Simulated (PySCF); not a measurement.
## NQR parameters of `C[N+]#[C-]->[Ru](<-[C-]#[O+])(<-[C-]#[O+])(<-[C-]#[O+])<-[C-]#[N+]C`, C7H6N2O3Ru

Cartesian coordinates in Å; atom numbers follow the order of the lines, from 1:
```xyz
19

Ru   -0.0245    0.0002    0.0048
C    -0.0317    0.0006    1.9785
N    -0.0266    0.0007    3.1483
C    -0.0122   -0.0001    4.5508
H    -1.0401   -0.0194    4.9432
H     0.4911    0.9032    4.9274
H     0.5226   -0.8859    4.9256
C    -0.0085   -0.0006   -1.9696
N     0.0093   -0.0039   -3.1391
C     0.0335   -0.0060   -4.5415
H    -0.9901    0.0532   -4.9411
H     0.5047   -0.9284   -4.9130
H     0.6070    0.8563   -4.9139
C     1.8978    0.0025    0.0154
O     3.0477    0.0062    0.0220
C    -0.9738    1.6733   -0.0010
O    -1.5343    2.6774   -0.0028
C    -0.9828   -1.6684   -0.0017
O    -1.5519   -2.6677   -0.0078
```

[PySCF integrals, density fitting: field gradients with picture change; PBE0/pcSseg-1 (x2c-TZVPall-2c with s functions decontracted on Ru), 2c X2C, spin–orbit coupling included (SNSO), gas phase, finite nuclei, PBE0-D3(BJ)/def2-SVP geometry]

Quadrupole moments (barn): 17O -0.02558, 14N 0.02044.

**Question.** Give Vzz, the asymmetry η and eQq/h.

**Answer.** 
```tsv
nucleus	atoms	Vzz (au)	η	eQq/h (MHz)
17O	O15/O17/O19	0.329	0.08	-1.97
14N	N3/N9	0.292	0.01	1.40
```

**Question.** What do the heavy atoms' gradients become without picture change?

**Answer.** 
```csv
atoms,with picture change,without
Ru1,1.810,1.815
```

Vzz in au. Without picture change the untransformed operator acts on decoupled orbitals, whose amplitude near the nucleus is too large.

Run time: the PySCF run behind this (19 atoms in its input) took 15 min of wall time on one thread of Arm Neoverse V1, with a peak memory of 2.5 GiB. The host was shared, so the time is rough.
